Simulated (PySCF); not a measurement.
**Ionising CaAt**

BHandHLYP; Ca def2-SVP, At def2-SVP with ECP60; scalar-relativistic core potentials (PySCF 2.14). Neutral (UKS): doublet (σ ↑), Re = 2.942 Å, ωe = 212 cm⁻¹, De = 2.66 eV, HOMO -5.02 eV, LUMO -1.99 eV.

CaAt⁺ (UKS): singlet (closed shell), Re = 2.796 Å, ωe = 266 cm⁻¹. The energies at the minima are -939.94731 hartree for CaAt and -939.72781 for CaAt⁺.

**Question.** Work out the adiabatic ionisation energy, without and with harmonic zero-point energies (1 hartree = 27.2114 eV, 1 eV = 8065.5 cm⁻¹), and the change of the bond length.

**Answer.** At BHandHLYP: 0.21950 hartree = 5.973 eV between the minima; the zero-point term (266.0 − 212.0)/2 cm⁻¹ = +0.003 eV makes it 5.976 eV. Re changes by -14.6 pm against the neutral. The electron leaves a σ orbital; in so polar a molecule the change of length follows mostly from the change of the ionic charges.

Spin–orbit coupling is left out, which matters for elements this heavy, above all for dissociation energies. States were picked by a PBE0 search and need not be the measured ground states.
